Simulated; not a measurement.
Ligand exchange: C4H9F + Ge(CH3)F3 → C3H6F2 + Ge(CH3)2F2

Species: C4H9F (1-fluorobutane) `CCCCF`, singlet; Ge(CH3)F3, singlet; C3H6F2 (1,3-difluoropropane) `FCCCF`, singlet; Ge(CH3)2F2, singlet. The partners trade CH3 for F: C–CH3 and Ge–F bonds give way to C–F and Ge–CH3.

Shapes, held fixed at every level: PBE0-D4/def2-TZVP. Flexible molecules stand in one conformer, not always the lowest. Programs: an electronic-structure code. Electronic energies: no zero-point or thermal term.

Estimate ΔE of this reaction.

The highest level, CCSD(T)/def2-TZVPP, gives ΔE = +105.8 kJ/mol; the levels span +95.5 to +112.9. The column of differences is taken from that level and isn't an error. No measured value is set beside it here. Relativity is left out for Ge unless named. Correlated rows may include outer-core shells of Ge, which these sets cover unevenly. Core time is wall time times threads, on shared x86 and Arm servers, and rough.

```tsv
level	kind	ΔE (kJ/mol)	less CCSD(T)/def2-TZVPP	core time (sum over the molecules)
PBE-D4/def2-TZVPP	GGA	+95.5	-10.3	44 s
r2SCAN-D4/def2-TZVPP	meta-GGA	+102.3	-3.5	70 s
B3LYP-D4/def2-TZVPP	global hybrid	+98.2	-7.6	75 s
wB97M-V/def2-TZVPP	range-separated hybrid	+100.6	-5.2	2.5 min
wB97X-V/def2-TZVPP	range-separated hybrid	+100.9	-4.9	1.7 min
MP2/def2-TZVPP	perturbation theory	+112.9	+7.1	–
CCSD(T)/def2-TZVPP	coupled cluster or CI	+105.8	0.0	52 min
```

Time and hardware: 27 timed runs behind this (inputs of 8 to 14 atoms) needed 0.8 s to 4.7 min of wall time each (median 5.5 s), on 1 to 4 threads of various AMD EPYC, Arm Neoverse and Intel Xeon processors. The hosts were shared with other jobs. The program was a development build.
